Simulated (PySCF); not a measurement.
## Two-component Hartree-Fock for Ds⁹⁸⁺ (darmstadtium, charge +98)

Start: [Ne] 3s2. Calculated with PySCF 2.14 in an uncontracted even-tempered set (17 s from 49 bohr⁻², ratio 2.4; 15 p from 64 bohr⁻², ratio 2.4; 4 d from 200 bohr⁻², ratio 2.6; 4 f from 310 bohr⁻², ratio 2.6): generalised Hartree-Fock with the X2C-1e Hamiltonian and a Gaussian nucleus; one run each with spin-orbit coupling (SO) switched off, then screened by Boettger's factors.

| spinor shell | electrons | ε, spin-free (eV) | ε, screened SO (eV) | weight of nominal j (screened SO) | rms radius, screened SO (bohr) |
| --- | --- | --- | --- | --- | --- |
| 1s1/2 | 2 | -194418.1 | -194216.3 | 1.000 | 0.0112 |
| 2s1/2 | 2 | -47845.2 | -47792.9 | 1.000 | 0.0454 |
| 2p1/2 | 2 | -39125.2 | -46853.6 | 1.000 | 0.0371 |
| 3s1/2 | 2 | -19181.7 | -19171.9 | 1.000 | 0.112 |

(1) Where does 2p3/2 lie, and what is the 2p spin-orbit splitting (screened SO)?

```tsv
quantity	spin-free	screened SO
E (hartree)	-29272.40638	-29516.15492
M_J	0	0
⟨J²⟩	0.000	0.000
⟨L²⟩	0.000	0.248
⟨S²⟩	0.000	0.248
```

Breit and QED terms are absent; they matter most for the inner s and p1/2 levels.

Densities and radii are taken from the X2C orbitals without a picture-change correction, which distorts them close to the nucleus.

Without spin-orbit coupling the j labels of p, d and f shells carry no meaning; the spin-free column gives the mean over the occupied spinors of each nl shell.

Results:

(1) At -36874.0 eV, 9979.6 eV above 2p1/2.

Time and hardware: two timed runs behind this took 4.5 s of wall time each, on one thread of Intel Xeon Platinum 8259CL. The hosts were shared with other jobs. Work shared with other runs, such as the integrals, isn't counted.
